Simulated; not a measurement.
# A barrier at the coupled-cluster level

Start structure (C5H15OSn, doublet), relaxed at PBE0-D4/def2-TZVP:

| atom | x (Å) | y (Å) | z (Å) |
| --- | --- | --- | --- |
| H1 | -0.5109 | -1.9069 | 0.9776 |
| C2 | -0.6765 | -1.7443 | -0.0880 |
| Sn3 | -0.6844 | 0.3598 | -0.5361 |
| C4 | -1.8599 | 0.6610 | -2.3124 |
| C5 | -1.5522 | 1.4529 | 1.0904 |
| C6 | 1.3085 | 1.0667 | -0.9161 |
| O7 | 1.3226 | -0.5003 | 2.2454 |
| C8 | 2.3771 | -1.2623 | 1.8629 |
| H9 | -1.6378 | -2.1835 | -0.3599 |
| H10 | 0.1071 | -2.2555 | -0.6501 |
| H11 | -2.8833 | 0.3169 | -2.1531 |
| H12 | -1.8874 | 1.7196 | -2.5762 |
| H13 | -1.4342 | 0.1060 | -3.1502 |
| H14 | -2.5747 | 1.1182 | 1.2725 |
| H15 | -0.9601 | 1.2892 | 1.9913 |
| H16 | -1.5703 | 2.5206 | 0.8664 |
| H17 | 1.8372 | 0.3886 | -1.5885 |
| H18 | 1.2735 | 2.0533 | -1.3810 |
| H19 | 1.8575 | 1.1416 | 0.0229 |
| H20 | 3.2476 | -0.8530 | 2.4134 |
| H21 | 2.6145 | -1.1764 | 0.7933 |
| H22 | 2.2860 | -2.3124 | 2.1755 |

The step: C₄H₁₂Sn ([CH3][Sn]([CH3])([CH3])[CH3]) + CH₃O ([CH3][O]) → C₄H₁₁Sn ([CH2][Sn]([CH3])([CH3])[CH3]) + CH₄O ([CH3][OH]); bonds formed: H1–O7; bonds broken: H1–C2. Basis: def2-TZVPP and def2-QZVPP; cores frozen in the correlated methods; orbitals are unrestricted. Filled d shells of the heavier atoms are correlated. Core potentials replace the inner electrons of the atoms past krypton. The def2 sets are not built for correlating such inner shells, so the correlated values are less sure here. Extrapolation: Hartree–Fock as exp(−7.88 √X), correlation as X^−2.97. Energies below are by CCSD(T) at an estimated basis limit (MP2 extrapolated from triple and quadruple zeta, plus CCSD(T) − MP2 in triple zeta).

What are the electronic barrier and the energy of the step, from the start structure to the end structure? (Judge from chemistry; the value comes from the calculation.)

By the calculation: Barrier 48.1 kJ/mol; step energy -23.0 kJ/mol (downhill); reverse barrier, their difference, 71.1 kJ/mol. Barrier and step energy count from the start structure, the reverse barrier from the end structure.

The saddle point: One imaginary mode of 1449i cm⁻¹.
| pair | start (Å) | saddle (Å) | end (Å) |
| --- | --- | --- | --- |
| H1–O7 | 2.64 | 1.26 | 0.97 |
| H1–C2 | 1.09 | 1.26 | 2.19 |

Zero-point energy (harmonic, PBE0-D4): ZPE is 475.1 kJ/mol at the start and 467.2 kJ/mol at the saddle, so the barrier goes from 48.1 to 40.1 kJ/mol.

T1 diagnostic: at most 0.016. ⟨S²⟩ of the unrestricted Hartree–Fock references: 0.76 to 0.79 (a pure state has 0.75).

Labels in which every atom is bracketed show which atoms are joined, not bond orders.

For scale, one of the runs: CCSD(T)/def2-TZVPP, 446 basis functions, launched by `dft run in.yaml --threads 11 --pin off --events-out ev --progress --plain --max-ram 174080MiB --backend cuda --devices 0, --max-vram 75GiB`. Hardware: 11 CPU threads of an AMD EPYC 7R13 and one NVIDIA H100, shared host. Wall time 120 s; peak host memory 2.1 GiB.
